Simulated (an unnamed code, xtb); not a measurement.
**Relative energy of two structures of CAuBO**

Structure I: the triplet with the links of `O=C=[B][Au]`. Structure II: a triplet given by its coordinates. Both are isolated molecules in the gas phase, relaxed with BLYP-D3(BJ)/def2-SVP.

I (Å):

```xyz
4

C     0.0000    0.0000   -0.9023
Au    0.0000    0.0000    2.4749
B     0.0000    0.0000    0.5191
O     0.0000    0.0000   -2.0917
```

II (Å):

```xyz
4

C    -0.0707    0.6197    0.2827
Au   -1.8710    0.3868    0.8833
B     1.2070    0.0001   -0.1264
O     2.3003   -0.4442   -0.4783
```

Close contacts (Å): C1–Au2 1.91, C1–B3 1.48, B3–O4 1.23.

**Question.** Which of the two would you expect CCSD(T)/def2-TZVPP electronic energies to favour?

**Answer.** Structure I; the calculation gives E(II) − E(I) = +2.4 kcal/mol.

The same difference at several levels:

```csv
level,geometry,E(II) − E(I) (kcal/mol),departure from the last row (kcal/mol),"job, with rough time for the two"
BLYP-D3(BJ)/def2-SVP,BLYP-D3(BJ)/def2-SVP,+3.9,+1.5,"optimisation, 1.7 min"
HF/def2-TZVPP,BLYP-D3(BJ)/def2-SVP,−9.7,−12.1,part of the CCSD(T) run
MP2/def2-TZVPP,BLYP-D3(BJ)/def2-SVP,+4.9,+2.6,part of the CCSD(T) run
CCSD(T)/def2-TZVPP,BLYP-D3(BJ)/def2-SVP,+2.4,,"single point, 7.1 min"
```

HF/def2-TZVPP puts the two in the other order. The largest departure from CCSD(T)/def2-TZVPP is that of HF/def2-TZVPP, 12.1 kcal/mol. Levels run at GFN2-xTB geometries aren't shown. The triplet state of I needn't be its ground state.

With harmonic frequencies from BLYP-D3(BJ)/def2-SVP (ideal gas, rigid rotor, one conformer each, 298.15 K, 1 atm): on the last row, ΔE + ΔZPE = +2.3 kcal/mol. A mode under 50 cm⁻¹ makes harmonic enthalpies and free energies unreliable, so none is given.

Open shells are spin-unrestricted. The correlated steps freeze 3 core orbitals; the last core shell of Au is correlated, in a basis made for valence electrons. Atoms past krypton carry core potentials in the def2 sets and no spin–orbit term is included. Programs: unnamed code; the last row on 1 thread of Intel(R) Xeon(R) Processor @ 2.50GHz (Skylake/Cascade Lake) on a shared host.

Hardware: 9 timed runs behind this (inputs of 4 atoms), on one thread of Intel Xeon at 2.5 GHz (Skylake/Cascade Lake). The machines were shared, and the unnamed code was a development build.
